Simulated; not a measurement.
Charge is removed step by step from the 4d down level of neutral tennessine, starting from [Kr] 4d(up 5, down 5) 4f14 5s2 5p6 5d10 5f14 6s2 6p6 6d10 7s2 7p5. Method: scalar-relativistic Kohn-Sham, SCAN, spin-polarised, spherical densities, finite nucleus; open shells are filled with parallel spins first (spin-orbit coupling, left out, can overturn this in heavy ions); meta-GGA in the generalised Kohn-Sham scheme; Fermi nuclear charge, rms radius 6.13 fm (estimated from 0.836 A^(1/3) + 0.57 fm); computed with a radial shooting solver on a logarithmic mesh with Libxc functionals.

removed (e),E - E(0) (eV),eigenvalue (eV),E minus straight line (eV)
0,0.000,-1855.0,0.000
0.1,185.22,-1859.8,-2.160
0.2,370.92,-1864.6,-3.843
0.3,557.10,-1869.3,-5.050
0.4,743.75,-1874.2,-5.780
0.5,930.89,-1879.0,-6.030
0.6,1118.5,-1883.8,-5.798
0.7,1306.6,-1888.7,-5.079
0.8,1495.2,-1893.6,-3.875
0.9,1684.3,-1898.5,-2.183
1,1873.8,-1903.4,0.000

Removing the whole electron costs 1873.8 eV by Delta-SCF, against 1855.0 eV from minus the eigenvalue at the starting occupation. Slater's transition state (half an electron removed) gives 1879.0 eV. Integrating minus the eigenvalue over the occupation (Janak's theorem) gives 1879.1 eV. In this scalar-relativistic scheme the density is built from large components alone, so the theorem holds only approximately. The mean slope of the eigenvalue, de/dn, is 48.3 eV per electron.

Cost: 11 timed runs behind this took 0.37 to 0.39 s of wall time each (median 0.38 s), on one thread (processor not recorded).
